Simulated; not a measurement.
No, 102 electrons, occupied as [Hg] 5f14 6p5.5 7s2 7p0.5 (fractional occupations, a model configuration).

Method: scalar-relativistic Kohn-Sham, PBE, spin-polarised, spherical densities, finite nucleus; open shells are filled with parallel spins first (spin-orbit coupling, left out, can overturn this in heavy ions); Fermi nuclear charge, rms radius 5.9 fm (estimated from 0.836 A^(1/3) + 0.57 fm); computed with a radial shooting solver on a logarithmic mesh with Libxc functionals.

Energy parts (eV):
part                       energy
total                  -994336.18
kinetic                1228750.75
electron-nucleus      -2572138.42
Hartree                 364600.93
exchange-correlation    -15549.44

Orbitals (lengths in bohr, moments of r in powers of bohr; <r^-3> diverges for s and p1/2; r(max) is where P^2 peaks; r(90%) holds 90 % of the orbital's charge):
\begin{tabular}{lrrrrrr}
orbital & occ. & eigenvalue (eV) & <r^-3> & <r^4> & r(max) & r(90%) \\ \hline
1s up & 1 & -149941.3 & - & 1.106e-07 & 0.006633 & 0.0218 \\
1s down & 1 & -149941.3 & - & 1.106e-07 & 0.006633 & 0.0218 \\
2s up & 1 & -29215.71 & - & 0.00001432 & 0.04084 & 0.0765 \\
2s down & 1 & -29215.70 & - & 0.00001432 & 0.04084 & 0.0765 \\
2p up & 3 & -23259.28 & 74720 & 0.00001473 & 0.03612 & 0.0770 \\
2p down & 3 & -23259.26 & 74720 & 0.00001473 & 0.03612 & 0.0770 \\
3s up & 1 & -7610.164 & - & 0.0005037 & 0.1166 & 0.186 \\
3s down & 1 & -7610.153 & - & 0.0005037 & 0.1166 & 0.186 \\
3p up & 3 & -5994.231 & 18890 & 0.0006587 & 0.1221 & 0.199 \\
3p down & 3 & -5994.219 & 18890 & 0.0006587 & 0.1221 & 0.199 \\
3d up & 5 & -4810.594 & 1885 & 0.0005177 & 0.1004 & 0.188 \\
3d down & 5 & -4810.581 & 1885 & 0.0005177 & 0.1004 & 0.188 \\
4s up & 1 & -2049.175 & - & 0.009679 & 0.2585 & 0.386 \\
4s down & 1 & -2049.154 & - & 0.009679 & 0.2585 & 0.386 \\
4p up & 3 & -1523.714 & 5241 & 0.01430 & 0.2815 & 0.426 \\
4p down & 3 & -1523.691 & 5241 & 0.01430 & 0.2815 & 0.426 \\
4d up & 5 & -1072.553 & 486.3 & 0.01751 & 0.2839 & 0.450 \\
4d down & 5 & -1072.529 & 486.3 & 0.01750 & 0.2839 & 0.450 \\
4f up & 7 & -622.1889 & 112.7 & 0.01737 & 0.2421 & 0.451 \\
4f down & 7 & -622.1666 & 112.7 & 0.01737 & 0.2421 & 0.451 \\
5s up & 1 & -475.0239 & - & 0.1544 & 0.5236 & 0.768 \\
5s down & 1 & -474.9803 & - & 0.1544 & 0.5236 & 0.768 \\
5p up & 3 & -305.5732 & 1374 & 0.2666 & 0.5884 & 0.882 \\
5p down & 3 & -305.5377 & 1374 & 0.2665 & 0.5885 & 0.882 \\
5d up & 5 & -149.7651 & 107.5 & 0.5102 & 0.6545 & 1.04 \\
5d down & 5 & -149.7120 & 107.5 & 0.5093 & 0.6545 & 1.04 \\
5f up & 7 & -9.0213 & 13.21 & 4.373 & 0.7849 & 1.68 \\
5f down & 7 & -8.8414 & 13.27 & 4.321 & 0.7842 & 1.68 \\
6s up & 1 & -66.9621 & - & 3.808 & 1.096 & 1.71 \\
6s down & 1 & -66.6525 & - & 3.801 & 1.096 & 1.71 \\
6p up & 3 & -28.6816 & 197.8 & 11.38 & 1.348 & 2.26 \\
6p down & 2.5 & -28.3173 & 197.8 & 11.44 & 1.347 & 2.26 \\
7s up & 1 & -5.4397 & - & 332.2 & 2.995 & 5.27 \\
7s down & 1 & -5.1819 & - & 325.8 & 2.983 & 5.25 \\
7p up & 0.5 & -1.5210 & 9.425 & 2517 & 4.597 & 8.75 \\
7p down & 0 & -1.2030 & 9.819 & 2287 & 4.594 & 8.50 \\
\end{tabular}

The highest occupied level is 7p up at -1.521 eV. Summed over all electrons, <r^2> = 97.67 bohr^2, which gives a Langevin (diamagnetic) susceptibility term of -77.4 x 10^-6 cm^3/mol. Spin moment in Bohr magnetons: 1. The density falls to 0.001 e/bohr^3 at r = 5.12 bohr. The electron density at the nucleus is 1.637e+07 e/bohr^3 (large components only).

Run on one thread of a shared host, so times are rough (Arm Neoverse N1): 0.51 s of CPU time, 0.51 s wall, 16 iterations on 2440 mesh points.
